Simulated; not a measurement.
The numbers below are computed, except where a source is named.
At3.5+, 81.5 electrons, occupied as [Kr] 4d10 4f14 5s(up 1, down 0.5) 5p6 5d10 6s2 6p2 (fractional occupations, a model configuration).

Level of theory: scalar-relativistic Kohn-Sham, PBEsol, spin-polarised, spherical densities, finite nucleus; open shells are filled with parallel spins first (spin-orbit coupling, left out, can overturn this in heavy ions); Fermi nuclear charge, rms radius 5.5391 fm (a radial shooting solver on a logarithmic mesh with Libxc functionals).

Energy parts (Ry):
total: -45695.7689
kinetic: 52161.8955
electron-nucleus: -114232.1940
Hartree: 17181.9105
exchange-correlation: -807.3809

Orbitals (lengths in bohr, moments of r in powers of bohr; r(max) is where P^2 peaks; r(90%) holds 90 % of the orbital's charge):
| orbital | occ. | eigenvalue (Ry) | <r> | r(max) | <r^2> | r(90%) |
|---|---|---|---|---|---|---|
| 1s up | 1 | -7046.207 | 0.01529 | 0.009306 | 0.0003254 | 0.0281 |
| 1s down | 1 | -7046.192 | 0.01529 | 0.009306 | 0.0003254 | 0.0281 |
| 2s up | 1 | -1280.141 | 0.06433 | 0.05435 | 0.004913 | 0.100 |
| 2s down | 1 | -1280.133 | 0.06433 | 0.05435 | 0.004913 | 0.100 |
| 2p up | 3 | -1089.873 | 0.05883 | 0.04556 | 0.004237 | 0.0961 |
| 2p down | 3 | -1089.864 | 0.05883 | 0.04556 | 0.004237 | 0.0961 |
| 3s up | 1 | -314.7034 | 0.1660 | 0.1533 | 0.03153 | 0.244 |
| 3s down | 1 | -314.6945 | 0.1660 | 0.1533 | 0.03153 | 0.244 |
| 3p up | 3 | -260.6941 | 0.1685 | 0.1542 | 0.03295 | 0.252 |
| 3p down | 3 | -260.6848 | 0.1685 | 0.1542 | 0.03295 | 0.252 |
| 3d up | 5 | -207.9683 | 0.1528 | 0.1257 | 0.02732 | 0.237 |
| 3d down | 5 | -207.9592 | 0.1528 | 0.1257 | 0.02732 | 0.237 |
| 4s up | 1 | -76.47069 | 0.3634 | 0.3435 | 0.1490 | 0.520 |
| 4s down | 1 | -76.45603 | 0.3634 | 0.3435 | 0.1490 | 0.520 |
| 4p up | 3 | -58.77069 | 0.3885 | 0.3636 | 0.1714 | 0.562 |
| 4p down | 3 | -58.75455 | 0.3884 | 0.3636 | 0.1713 | 0.562 |
| 4d up | 5 | -39.02331 | 0.4064 | 0.3684 | 0.1903 | 0.603 |
| 4d down | 5 | -39.00432 | 0.4062 | 0.3684 | 0.1902 | 0.603 |
| 4f up | 7 | -17.41289 | 0.4173 | 0.3273 | 0.2066 | 0.656 |
| 4f down | 7 | -17.39100 | 0.4170 | 0.3272 | 0.2063 | 0.656 |
| 5s up | 1 | -16.72514 | 0.7857 | 0.7346 | 0.6905 | 1.11 |
| 5s down | 0.5 | -16.66921 | 0.7860 | 0.7348 | 0.6911 | 1.11 |
| 5p up | 3 | -11.57199 | 0.8892 | 0.8168 | 0.8890 | 1.27 |
| 5p down | 3 | -11.52135 | 0.8894 | 0.8174 | 0.8890 | 1.27 |
| 5d up | 5 | -5.81575 | 1.099 | 0.9568 | 1.381 | 1.62 |
| 5d down | 5 | -5.76304 | 1.095 | 0.9573 | 1.369 | 1.61 |
| 6s up | 1 | -4.03330 | 1.809 | 1.656 | 3.641 | 2.56 |
| 6s down | 1 | -3.90612 | 1.796 | 1.642 | 3.597 | 2.55 |
| 6p up | 2 | -2.87435 | 2.168 | 1.975 | 5.239 | 3.08 |
| 6p down | 0 | -2.72720 | 2.173 | 1.962 | 5.275 | 3.11 |

The highest occupied level is 6p up at -39.108 eV. Spin moment in Bohr magnetons: 2.5. The electron density at the nucleus is 3.8e+06 e/bohr^3 (large components only). The spin density at the nucleus is 1594 e/bohr^3 (1s 3, 2s 2, 3s 1, 4s -0, 5s 1608, 6s -20). Summed over all electrons, <r^2> = 44.52 bohr^2, which gives a Langevin (diamagnetic) susceptibility term of -35.3 x 10^-6 cm^3/mol.

The calculation behind this took 0.38 s of wall time on one thread (processor not recorded).
